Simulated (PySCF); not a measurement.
**[La(MeCOO)]2+ at several levels of theory**

Computed with PySCF 2.14.0 (density fitting, no spin-orbit coupling) at the geometry relaxed with BP86:

```xyz
8
[La(MeCOO)]2+ (singlet)
La    0.0173    0.0000   -0.6369
O     1.0962    0.0000    1.3429
O    -1.1091    0.0000    1.3223
C    -0.0155    0.0000    2.0544
C    -0.0273    0.0000    3.5189
H    -1.0577    0.0000    3.9187
H     0.5481   -0.8822    3.8887
H     0.5481    0.8822    3.8887
```

| level | basis | state | HOMO (eV) | gap (eV) | charge on La1 (e) | population of f-type functions on La1 (core shells left out) | dipole about the centre of mass (D) | largest force component (eV/Å) |
| --- | --- | --- | --- | --- | --- | --- | --- | --- |
| BP86 | La def2-SVP with ECP46, O def2-SVP, C def2-SVP, H def2-SVP | singlet | -17.26 | 3.95 | 1.82 | 0.12 | 2.89 | 0.02 |
| CAM-B3LYP | the same | singlet | -20.04 | 8.45 | 1.92 | 0.12 | 3.98 | 1.24 |
| PBE0 | the same | singlet | -18.72 | 6.19 | 1.91 | 0.12 | 3.61 | 1.16 |
| PBE | the same | singlet | -17.17 | 3.84 | 1.80 | 0.12 | 2.83 | 0.10 |
| BP86 | La def2-TZVP with ECP46, O def2-TZVP, C def2-TZVP, H def2-TZVP | singlet | -17.23 | 3.99 | 1.93 | 0.10 | 2.83 | 0.36 |
| BP86 | La x2c-SVPall, O x2c-SVPall, C x2c-SVPall, H x2c-SVPall | singlet | -17.38 | 3.95 | 1.86 | 0.17 | 2.85 | 1.42 |

Charges are Mulliken's, which hang on the basis. The relaxation used the grid (50, 194), these runs (75, 302) or, all-electron (x2c bases, spin-free X2C Hamiltonian), (99, 590).

What does BLYP with La def2-SVP with ECP46, O def2-SVP, C def2-SVP, H def2-SVP give here?

state singlet, HOMO (eV) -17.02, gap (eV) 3.72, charge on La1 (e) 1.80, population of f-type functions on La1 (core shells left out) 0.11, dipole about the centre of mass (D) 2.90, largest force component (eV/Å) 0.37. Time: 5.3 s on 2 threads of Arm Neoverse V2, on a shared host, from an already converged density.

In the first row's basis the gap widens with exact exchange: 3.7 to 4.0 eV for BLYP, PBE, BP86 (none); 6.2 eV for PBE0 (a fixed share); 8.4 eV for CAM-B3LYP (rising or full at long range).
